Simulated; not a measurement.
All-electron atom: the uranium ion U2+ in [Hg] 5f4.5 6p5.5 (fractional occupations, a model configuration).

Calculated with a radial shooting solver on a logarithmic mesh with Libxc functionals: Dirac Kohn-Sham, XLYP, spin-unpolarised, spherical densities, finite nucleus; open shells fill j = l - 1/2 first; Fermi nuclear charge, rms radius 5.8571 fm.

Energy parts (eV):
part                       energy
total                  -763730.17
kinetic                 933883.02
electron-nucleus      -1968756.52
Hartree                 284232.21
exchange-correlation    -13088.88

Orbitals (lengths in bohr, moments of r in powers of bohr):
1s1/2: occ. 2; eigenvalue (eV) -115669.6; <r> 0.01366; small-component weight 1.27e-01
2s1/2: occ. 2; eigenvalue (eV) -21610.90; <r> 0.05655; small-component weight 3.00e-02
2p1/2: occ. 2; eigenvalue (eV) -20862.45; <r> 0.04576; small-component weight 3.02e-02
2p3/2: occ. 4; eigenvalue (eV) -17034.37; <r> 0.05599; small-component weight 2.55e-02
3s1/2: occ. 2; eigenvalue (eV) -5460.275; <r> 0.1472; small-component weight 1.03e-02
3p1/2: occ. 2; eigenvalue (eV) -5114.715; <r> 0.1382; small-component weight 1.03e-02
3p3/2: occ. 4; eigenvalue (eV) -4232.785; <r> 0.1566; small-component weight 8.89e-03
3d3/2: occ. 4; eigenvalue (eV) -3676.751; <r> 0.1351; small-component weight 8.79e-03
3d5/2: occ. 6; eigenvalue (eV) -3497.736; <r> 0.1405; small-component weight 8.44e-03
4s1/2: occ. 2; eigenvalue (eV) -1396.134; <r> 0.3201; small-component weight 3.73e-03
4p1/2: occ. 2; eigenvalue (eV) -1239.440; <r> 0.3183; small-component weight 3.64e-03
4p3/2: occ. 4; eigenvalue (eV) -1009.547; <r> 0.3549; small-component weight 3.11e-03
4d3/2: occ. 4; eigenvalue (eV) -757.6223; <r> 0.3517; small-component weight 2.90e-03
4d5/2: occ. 6; eigenvalue (eV) -715.3281; <r> 0.3626; small-component weight 2.77e-03
4f5/2: occ. 6; eigenvalue (eV) -384.2532; <r> 0.3521; small-component weight 2.43e-03
4f7/2: occ. 8; eigenvalue (eV) -373.2390; <r> 0.3575; small-component weight 2.38e-03
5s1/2: occ. 2; eigenvalue (eV) -315.5688; <r> 0.6684; small-component weight 1.20e-03
5p1/2: occ. 2; eigenvalue (eV) -254.6421; <r> 0.6955; small-component weight 1.10e-03
5p3/2: occ. 4; eigenvalue (eV) -200.3843; <r> 0.7753; small-component weight 9.21e-04
5d3/2: occ. 4; eigenvalue (eV) -110.9419; <r> 0.8718; small-component weight 7.26e-04
5d5/2: occ. 6; eigenvalue (eV) -102.9534; <r> 0.9007; small-component weight 6.85e-04
5f5/2: occ. 4.5; eigenvalue (eV) -12.9855; <r> 1.569; small-component weight 2.67e-04
5f7/2: occ. 0; eigenvalue (eV) -12.2487; <r> 1.630; small-component weight 2.51e-04
6s1/2: occ. 2; eigenvalue (eV) -57.1322; <r> 1.493; small-component weight 2.81e-04
6p1/2: occ. 2; eigenvalue (eV) -39.9407; <r> 1.678; small-component weight 2.21e-04
6p3/2: occ. 3.5; eigenvalue (eV) -31.5141; <r> 1.923; small-component weight 1.68e-04

The highest occupied level is 5f5/2 at -12.985 eV. The density falls to 0.001 e/bohr^3 at r = 3.91 bohr.

Cost: the calculation behind this took 0.3 s on one thread (processor not recorded).
